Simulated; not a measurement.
Species: the neodymium ion Nd2+. Configuration: [Kr] 4d10 4f4 5s1 5p6 5d1 (not the ground configuration).

Method: Dirac Kohn-Sham, PBE, spin-unpolarised, spherical densities, finite nucleus; open shells are shared between the two j in proportion to 2j + 1; Fermi nuclear charge, rms radius 4.9123 fm; computed with a radial shooting solver on a logarithmic mesh with Libxc functionals.

Energy parts (hartree):
| part | energy |
|---|---|
| total | -9627.2535 |
| kinetic | 10380.9081 |
| electron-nucleus | -23487.3954 |
| Hartree | 3701.8638 |
| exchange-correlation | -222.6300 |

Orbitals (lengths in bohr, moments of r in powers of bohr; r(90%) holds 90 % of the orbital's charge):
[
 {"orbital": "1s1/2", "occ.": "2", "eigenvalue (hartree)": "-1593.987", "<r>": "0.02363", "r(90%)": "0.0426"},
 {"orbital": "2s1/2", "occ.": "2", "eigenvalue (hartree)": "-258.2190", "<r>": "0.1005", "r(90%)": "0.156"},
 {"orbital": "2p1/2", "occ.": "2", "eigenvalue (hartree)": "-244.3362", "<r>": "0.08422", "r(90%)": "0.139"},
 {"orbital": "2p3/2", "occ.": "4", "eigenvalue (hartree)": "-225.2233", "<r>": "0.09063", "r(90%)": "0.147"},
 {"orbital": "3s1/2", "occ.": "2", "eigenvalue (hartree)": "-56.49108", "<r>": "0.2659", "r(90%)": "0.391"},
 {"orbital": "3p1/2", "occ.": "2", "eigenvalue (hartree)": "-50.56000", "<r>": "0.2556", "r(90%)": "0.384"},
 {"orbital": "3p3/2", "occ.": "4", "eigenvalue (hartree)": "-46.74420", "<r>": "0.2681", "r(90%)": "0.401"},
 {"orbital": "3d3/2", "occ.": "4", "eigenvalue (hartree)": "-36.41312", "<r>": "0.2394", "r(90%)": "0.374"},
 {"orbital": "3d5/2", "occ.": "6", "eigenvalue (hartree)": "-35.58824", "<r>": "0.2433", "r(90%)": "0.380"},
 {"orbital": "4s1/2", "occ.": "2", "eigenvalue (hartree)": "-11.71877", "<r>": "0.6074", "r(90%)": "0.873"},
 {"orbital": "4p1/2", "occ.": "2", "eigenvalue (hartree)": "-9.48025", "<r>": "0.6238", "r(90%)": "0.908"},
 {"orbital": "4p3/2", "occ.": "4", "eigenvalue (hartree)": "-8.65377", "<r>": "0.6520", "r(90%)": "0.949"},
 {"orbital": "4d3/2", "occ.": "4", "eigenvalue (hartree)": "-4.97408", "<r>": "0.7011", "r(90%)": "1.05"},
 {"orbital": "4d5/2", "occ.": "6", "eigenvalue (hartree)": "-4.82801", "<r>": "0.7112", "r(90%)": "1.07"},
 {"orbital": "5s1/2", "occ.": "1", "eigenvalue (hartree)": "-2.06183", "<r>": "1.458", "r(90%)": "2.09"},
 {"orbital": "5p1/2", "occ.": "2", "eigenvalue (hartree)": "-1.45419", "<r>": "1.631", "r(90%)": "2.38"},
 {"orbital": "5p3/2", "occ.": "4", "eigenvalue (hartree)": "-1.33722", "<r>": "1.714", "r(90%)": "2.50"},
 {"orbital": "4f5/2", "occ.": "1.71429", "eigenvalue (hartree)": "-0.66371", "<r>": "1.034", "r(90%)": "1.80"},
 {"orbital": "4f7/2", "occ.": "2.28571", "eigenvalue (hartree)": "-0.64810", "<r>": "1.047", "r(90%)": "1.82"},
 {"orbital": "5d3/2", "occ.": "0.4", "eigenvalue (hartree)": "-0.55820", "<r>": "2.467", "r(90%)": "3.76"},
 {"orbital": "5d5/2", "occ.": "0.6", "eigenvalue (hartree)": "-0.54764", "<r>": "2.506", "r(90%)": "3.82"},
 {"orbital": "6s1/2", "occ.": "0", "eigenvalue (hartree)": "-0.52176", "<r>": "3.596", "r(90%)": "5.13"},
 {"orbital": "6p1/2", "occ.": "0", "eigenvalue (hartree)": "-0.39061", "<r>": "4.227", "r(90%)": "6.04"},
 {"orbital": "6p3/2", "occ.": "0", "eigenvalue (hartree)": "-0.37371", "<r>": "4.388", "r(90%)": "6.25"}
]

The highest occupied level is 5d5/2 at -14.902 eV. The density falls to 0.001 e/bohr^3 at r = 3.86 bohr.

The calculation behind this took 0.24 s (wall time) on one thread (processor not recorded).
